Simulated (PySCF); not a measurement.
A PySCF script (with the pyscf-properties extension) for the NMR shieldings of `B(CBC=C)N`, C3H9B2N, on a GFN2-xTB geometry:

```python
import basis_set_exchange as bse
import numpy as np
from pyscf import gto, dft
from pyscf.prop import nmr

atoms = """
C    -2.666226    1.343102    0.172805
C    -1.763805    0.388744   -0.048770
B    -0.400308    0.284045    0.684498
C     0.472603   -1.006033    0.537881
B     1.412165   -0.787773   -0.735398
N     2.688259   -0.288862   -0.558882
H    -2.486685    2.129952    0.888803
H    -3.620828    1.381550   -0.332077
H    -2.024990   -0.374245   -0.776116
H    -0.020381    1.194454    1.323498
H     1.096177   -1.180002    1.414812
H    -0.138712   -1.891849    0.369026
H     1.051956   -1.033382   -1.824419
H     3.058341   -0.035390    0.342449
H     3.338020   -0.116321   -1.307368
"""
names = dict.fromkeys(["C", "B", "N", "H"], "pcSseg-1")
basis = {el: gto.basis.parse(bse.get_basis(n, elements=[el], fmt="nwchem")) for el, n in names.items()}
mol = gto.M(atom=atoms, basis=basis, charge=0, verbose=0)
mf = dft.RKS(mol, xc="PBE0")
mf.grids.level = 2
mf.grids.alignment = dft.numint.BLKSIZE   # the property module wants whole blocks of grid points
mf.conv_tol = 1e-9
mf.kernel()

calc = nmr.RKS(mf)   # GIAO
C = mf.mo_coeff
Co = C[:, mf.mo_occ > 0]
resp = mf.gen_response(singlet=True, hermi=2)
def vind(x):   # induced exchange potential for any number of trial vectors
    d = np.einsum("pi,xij,qj->xpq", C, 2 * x.reshape(-1, C.shape[1], Co.shape[1]), Co, optimize=True)
    return np.einsum("xpq,pi,qj->xij", resp(d - d.transpose(0, 2, 1)), C, Co, optimize=True).ravel()
mo1, _ = nmr.rhf.solve_mo1(calc, with_cphf=vind)
sigma = calc.kernel(mo1)
for i, s in enumerate(sigma):   # ppm
    w = np.linalg.eigvalsh((s + s.T) / 2)
    print("%2d %-2s iso %8.1f  s11 %8.1f  s22 %8.1f  s33 %8.1f" % (i, mol.atom_pure_symbol(i), w.mean(), *w))
```

Problem. Give the expected output.

Solution. 
```
 0 C  iso     34.3  s11    -83.0  s22     27.6  s33    158.3
 1 C  iso     32.1  s11    -92.4  s22     19.1  s33    169.5
 2 B  iso     28.0  s11    -40.0  s22      7.7  s33    116.4
 3 C  iso    147.1  s11     92.4  s22    161.2  s33    187.7
 4 B  iso     61.8  s11     24.9  s22     43.0  s33    117.6
 5 N  iso    147.5  s11     47.7  s22    188.4  s33    206.3
 6 H  iso     25.3  s11     21.9  s22     25.3  s33     28.6
 7 H  iso     25.0  s11     22.0  s22     24.9  s33     28.0
 8 H  iso     24.4  s11     19.5  s22     24.8  s33     28.8
 9 H  iso     24.8  s11     19.2  s22     26.6  s33     28.7
10 H  iso     29.8  s11     27.6  s22     28.6  s33     33.2
11 H  iso     29.6  s11     26.8  s22     28.9  s33     33.1
12 H  iso     26.8  s11     25.9  s22     26.2  s33     28.4
13 H  iso     27.4  s11     23.2  s22     25.9  s33     33.3
14 H  iso     27.4  s11     22.9  s22     24.0  s33     35.2
```

These numbers come from an equivalent density-fitted implementation of the same equations, which agrees with the script to about 0.01 ppm for H and up to a few tenths of a ppm for heavy atoms, so last digits may differ.

Size and cost of the density-fitted run: 147 basis functions, 44 s wall time on 1 thread of an Intel Xeon, shared host; peak memory 0.7 GiB.
